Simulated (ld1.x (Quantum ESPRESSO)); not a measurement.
**Pseudopotential generation for praseodymium: RRKJ, PBE, fully relativistic.**

ld1.x (Quantum ESPRESSO) 7.5 input, shortened:

```
&input
   title='Pr', zed=59., rel=2, dft='PBE', iswitch=3,
   config='[Xe] 4f2 5d1 6s2 6p0', rel_dist='average'
 /
 &inputp
   pseudotype=2, tm=.false., lloc=1,
   nlcc=.false.
 /
4
5S  1  0   2.00   0.00  1.60  1.60  0.0
5D  3  2   1.00   0.00  2.05  2.05  0.0
4F  4  3   2.00   0.00  1.85  1.85  0.0
5P  2  1   6.00   0.00  1.65  1.65  0.0
 &test
   configts(1)='4f2 5s2 5p6 5d1 6s2 6p0'
 /
```

Open shells are filled in proportion to 2j + 1 (rel_dist='average').

Occupied shells without a wave of their own: 6s. They enter only through the test configuration that unscreens the potential.

Question: Is a potential produced?

Answer: No. ld1.x (Quantum ESPRESSO) 7.5 stopped with "compute_chi: n is too large": the Bessel-function wave could not be built (negative determinant in compute_phi), and the routine for χ then failed on it.

Run time: the calculation behind this lasted 0.2 s of wall time on one thread (processor not recorded).
